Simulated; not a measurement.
Reactions of CH₆ClFSi₂, SMILES `FC([SiH3])[SiH2]Cl`.

Program: an electronic-structure code. Geometries: PBE0-D4/def2-TZVP. ΔE: electronic, gas phase. CCSD(T)/CBS is the MP2 limit (def2-TZVPP, def2-QZVPP) plus CCSD(T) − MP2 in def2-TZVPP, frozen cores. This one scheme is used for every species. For Br, Ga, Ge, Se outer-core shells are correlated without core-valence functions, which leaves a few kJ/mol of doubt a bond. Scalar relativity is left out up to krypton. Each species was taken in one conformer, which may not be the lowest. Close contacts that the SMILES don't draw, and that count in the energies: Ga···F 2.17 Å in `FC([SiH3])[O][GaH][Br]`.

```
                                                                                        reaction  HF/CBS(def2) (eV)  CCSD/CBS(def2) (eV)  CCSD(T)/CBS(def2) (eV)
                             `FC([SiH3])[SiH2]Cl` + `NC(=O)S` → `NC(=O)[SiH2]Cl` + `FC([SiH3])S`               0.14                 0.08                    0.07
                                   `FC([SiH3])[SiH2]Cl` + `CCCF` → `FCC[SiH2]Cl` + `CC(F)[SiH3]`              -0.22                -0.22                   -0.22
                                   `FC([SiH3])[SiH2]Cl` + `O=CO` → `O=COC(F)[SiH3]` + `[SiH3]Cl`               0.36                 0.54                    0.54
            `FC([SiH3])[SiH2]Cl` + `C[N](C)[AlH][SH]` → `FC([SiH3])[SiH2]S` + `C[N](C)[AlH][Cl]`              -0.23                -0.23                   -0.22
`FC([SiH3])[SiH2]Cl` + `C[N]([GeH3])[SiH](O)F` → `CN([SiH2]Cl)[SiH](O)F` + `F[CH]([SiH3])[GeH3]`              -0.41                -0.46                   -0.47
                  `FC([SiH3])[SiH2]Cl` + `[OH][GaH][Br]` → `FC([SiH3])[O][GaH][Br]` + `[SiH3]Cl`               0.33                 0.48                    0.46
          `FC([SiH3])[SiH2]Cl` + `[GeH3][SiH]1CO1` → `Cl[SiH2][SiH]1CO1` + `F[CH]([SiH3])[GeH3]`               0.34                 0.33                    0.32
                           `FC([SiH3])[SiH2]Cl` + `N=C[SeH]` → `N=C([SeH])[SiH2]Cl` + `FC[SiH3]`              -0.08                -0.13                   -0.15
                     `FC([SiH3])[SiH2]Cl` + `NC1O[SiH2]1` → `N[SiH2]C(F)[SiH3]` + `ClC1O[SiH2]1`               0.62                 0.58                    0.58
                                             `FC([SiH3])[SiH2]Cl` + NH₃ → `NC(F)[SiH2]Cl` + SiH₄               0.09                 0.22                    0.22
```

Largest T1 diagnostic: 0.016, for `O=CO`.

Wall-clock times of runs on species here (4 to 14 atoms): PBE0-D4/def2-TZVPP single point (29 runs), 0.45 to 16 s each on 2 to 4 threads, plus one NVIDIA H100 GPU for 4 of the runs; MP2/def2-QZVPP single point (25 runs), 6.5 to 38 s each on 2 to 4 threads, plus one NVIDIA H100 GPU for 4 of the runs; PBE0-D4/def2-TZVP relaxation (29 runs), 2 s to 2.4 min each on 2 to 4 threads, plus one NVIDIA H100 GPU for 4 of the runs; CCSD(T)/def2-TZVPP single point (29 runs), 1 s to 7.9 min each on 2 to 4 threads, plus one NVIDIA H100 GPU for 4 of the runs. They ran on various AMD EPYC, Arm Neoverse and Intel Xeon processors (where recorded). Some hosts and some GPUs were shared with other jobs. The program was a development build.
